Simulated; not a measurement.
Fractional charge and spin in the 6s shell of nobelium: the spin-up occupation runs from 0 to 1 and the spin-down occupation from 0 to 1; the fullest corner is No3+, [Xe] 4f14 5d10 5f(up 6.5, down 6.5) 6p6 6s(up 1, down 1). All-electron calculation, scalar-relativistic Kohn-Sham, r2SCAN, spin-polarised, spherical densities, finite nucleus; meta-GGA in the generalised Kohn-Sham scheme; Fermi nuclear charge, rms radius of each element as measured or else 0.836 A^(1/3) + 0.57 fm. Program: a radial shooting solver on a logarithmic mesh with Libxc functionals. Energy (eV) above the fullest corner. The planes named below are the two flat planes that join the four corners, with an edge along up + down = one added electron.

| down \ up | 0 | 0.25 | 0.5 | 0.75 | 1 |
|---|---|---|---|---|---|
| 0 | 222.507 | 191.109 | 160.694 | 131.258 | 102.798 |
| 0.25 | 191.109 | 160.798 | 131.461 | 103.093 | 75.690 |
| 0.5 | 160.694 | 131.461 | 103.191 | 75.881 | 49.525 |
| 0.75 | 131.258 | 103.093 | 75.881 | 49.618 | 24.297 |
| 1 | 102.798 | 75.690 | 49.525 | 24.297 | 0.000 |

Corners above the fullest one (they belong to No4+ and the next ion): (up 1, down 0) 102.80 eV, (up 0, down 1) 102.80 eV, (up 0, down 0) 222.51 eV. With half an added electron in each spin the energy lies 0.393 eV from the planes, and with half an added electron in spin up alone -1.959 eV. The planes are only a guide here: the flat-plane condition holds for ground states with one frontier orbital, while this shell lies below other occupied shells, so the corners above the fullest one are inner-hole states and not the ground states of those ions.

Run times: 15 timed runs behind this needed 0.41 to 5.5 s of wall time each (median 0.41 s), on one thread (processor not recorded).
